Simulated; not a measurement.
Po10+, configuration [Xe] 4f14 5d6.

Method: Dirac Kohn-Sham, PBE, spin-unpolarised, spherical densities, finite nucleus; open shells fill j = l - 1/2 first; Fermi nuclear charge, rms radius 5.5628 fm; computed with a radial shooting solver on a logarithmic mesh with Libxc functionals.

Energy parts (eV):
| part | energy |
|---|---|
| total | -604422.04 |
| kinetic | 709345.04 |
| electron-nucleus | -1522430.29 |
| Hartree | 219581.12 |
| exchange-correlation | -10917.90 |

Orbitals (lengths in bohr, moments of r in powers of bohr):
orbital  occ.  eigenvalue (eV)      <r^2>       <r^4>
1s1/2       2        -93199.03  0.0003357   3.139e-07
2s1/2       2        -16940.74   0.005020  0.00004449
2p1/2       2        -16298.77   0.003517  0.00002605
2p3/2       4        -13842.57   0.004694  0.00004325
3s1/2       2        -4233.434    0.03248    0.001599
3p1/2       2        -3941.107    0.02943    0.001378
3p3/2       4        -3389.127    0.03572    0.001998
3d3/2       4        -2908.739    0.02714    0.001299
3d5/2       6        -2792.136    0.02884    0.001451
4s1/2       2        -1107.347     0.1545     0.03435
4p1/2       2        -979.2265     0.1560     0.03590
4p3/2       4        -842.0761     0.1862     0.05096
4d3/2       4        -633.2727     0.1914     0.05731
4d5/2       6        -607.6346     0.2016     0.06345
4f5/2       6        -335.9288     0.2130     0.08523
4f7/2       8        -329.8955     0.2188     0.08980
5s1/2       2        -326.0735     0.7073      0.7022
5p1/2       2        -279.8018     0.7844      0.8773
5p3/2       4        -250.5710     0.9277       1.222
5d3/2       4        -181.9050      1.207       2.140
5d5/2       2        -177.4843      1.263       2.338

The highest occupied level is 5d5/2 at -177.48 eV. For comparison, the ionisation energy in NIST's Atomic Spectra Database is 186 eV (theoretical). In exact Kohn-Sham theory the highest level is minus the ionisation energy; the functional's error, spin-orbit coupling or QED terms that a run lacks, the filling of open shells and the uncertainty of a tabulated value can all part the two. Summed over all electrons, <r^2> = 21.00 bohr^2, which gives a Langevin (diamagnetic) susceptibility term of -16.6 x 10^-6 cm^3/mol. The electron density at the nucleus is 3.216e+06 e/bohr^3.

Beside tabulated values, note that spin-unpolarised runs miss the spin-polarisation part of the exchange energy of open shells.

Timing: the run behind this needed 0.13 s (wall time) on one thread (processor not recorded).
